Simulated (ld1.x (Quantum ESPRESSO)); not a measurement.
# Transferability test, TM potential for plutonium

plutonium, norm-conserving Troullier–Martins (Kleinman–Bylander form), made with ld1.x (Quantum ESPRESSO) 7.5 (BLYP, scalar-relativistic). Core [Rn], reference 5f6 6d1 7s1 7p0. Waves: 7s (bound): rc 2.80 bohr; 6d (bound): rc 2.95 bohr; 5f (bound): rc 1.45 bohr; 7p (bound, empty): rc 4.20 bohr. Local part: the p channel. Core correction: Bessel-smoothed model core inside 1.50 bohr.

Energies are relative to the spin-unpolarised reference configuration 5f6 6d1 7s1 7p0; without spin polarisation the order of configurations can differ from experiment.

```tsv
valence configuration	charge	ΔE all-electron (eV)	error AE − PS (meV)
5f6 6d0 7s2 7p0	0	-2.589	-3.6
5f6 6d0 7s1 7p0	+1	3.706	-19
5f6 6d0 7s0 7p0	+2	15.539	-111
5f7 6d0 7s0 7p0	+1	6.010	-543
5f5 6d0 7s2 7p0	+1	4.330	-733
5f4 6d0 7s0 7p0	+4	72.447	-5558
5f6 6d0 7s1.5 7p0	+0.5	-0.094	-7.0
```

Levels in the configuration 5f6 6d0 7s0 7p0:

```csv
level,all-electron (eV),pseudo (eV)
5f,-15.064,-15.433
```

These tests converged, but a pseudo level misses the all-electron one widely, so the file describes the atom poorly there or has found another state: 5f4 6d0 7s0 7p0: 5f by 5.2 eV (a node warning on the way).

The calculation behind this took 2.9 s of wall time on one thread (processor not recorded).
